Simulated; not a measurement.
All-electron atom: B4+ in 1s1 (the NIST ground configuration).

All-electron calculation, scalar-relativistic Kohn-Sham, PBE, spin-polarised, spherical densities, point nucleus; open shells are filled with parallel spins first. Program: a radial shooting solver on a logarithmic mesh with Libxc functionals.

Energy parts (hartree):
part                     energy
total                 -12.47840
kinetic                12.48050
electron-nucleus      -24.98392
Hartree                 1.55704
exchange-correlation   -1.53203

Orbitals (lengths in bohr, moments of r in powers of bohr; r(max) is where P^2 peaks):
[
 {"orbital": "1s up", "occ.": "1", "eigenvalue (hartree)": "-11.34367", "r(max)": "0.1992"}
]

The highest occupied level is 1s up at -308.68 eV. The density falls to 0.001 e/bohr^3 at r = 1.07 bohr. For comparison, the ionisation energy in NIST's Atomic Spectra Database is 340.23 eV (theoretical). In exact Kohn-Sham theory the highest level is minus the ionisation energy, but local and semilocal functionals leave it too shallow, through self-interaction and a potential that decays too fast; potentials with the right tail come closer.

Time and hardware: the calculation behind this took 0.06 s on one thread (processor not recorded).
